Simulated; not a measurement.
`CO[SiH](Cl)C#N` → Cl• + `CO[SiH]C#N`•  (homolysis of the Cl–Si bond)

Computed with an electronic-structure code on PBE0-D4/def2-TZVP structures; ΔE is electronic, products minus reactants. CCSD(T)/CBS is the MP2 limit (def2-TZVPP, def2-QZVPP) plus CCSD(T) − MP2 in def2-TZVPP, frozen cores. This one scheme is used for every species, atoms too. Functionals use def2-TZVPP. B3LYP here is the variant with VWN-RPA as its local correlation; programs differ in this. Open shells (•) are unrestricted, without spin–orbit coupling. Spin–orbit coupling would lower the free atoms: a little for Cl. One conformer a species, not always the lowest.

What is ΔE at CCSD(T)/CBS? (Best estimate.)

Computed: +489.5 kJ/mol.

What do these levels give: r2SCAN-D4, CAM-B3LYP-D4, B3LYP, BHLYP, RPA@PBE/def2-TZVPP, SCS-MP2/def2-TZVPP? (Estimate.)

Computed: r2SCAN-D4 470.1, CAM-B3LYP-D4 467.3, B3LYP 450.3, BHLYP 451.7, RPA@PBE/def2-TZVPP 434.2, SCS-MP2/def2-TZVPP 491.4 kJ/mol.

Largest T1 diagnostic among the species: 0.019.

At CCSD(T), def2-SVP lies −45.7 kJ/mol from the extrapolated value and def2-TZVPP −17.8 kJ/mol: correlation converges slowly with the basis, and small sets miss more of it in the bonded molecule than in its fragments. The D4 term adds +10.7 kJ/mol with B3LYP and +5.9 kJ/mol with PBE0; it sums over pairs of atoms, weighted by their polarisabilities, and B3LYP, whose exchange is more repulsive, gets the larger term. From BLYP to BHLYP (50 % exact exchange), in def2-TZVPP and without D4, ΔE moves by +13.9 kJ/mol.

Wall-clock times of runs on species here (9 to 10 atoms): PBE0-D4/def2-TZVPP single point (2 runs), 3.9 to 6.5 s each on 2 to 4 threads; CCSD(T)/def2-TZVPP single point (2 runs), 30 s to 3.8 min each on 2 to 4 threads, plus one NVIDIA H100 GPU for one of the runs. They ran on AMD EPYC 7R13 or Arm Neoverse V1. The hosts and some GPUs were shared with other jobs. The program was a development build.
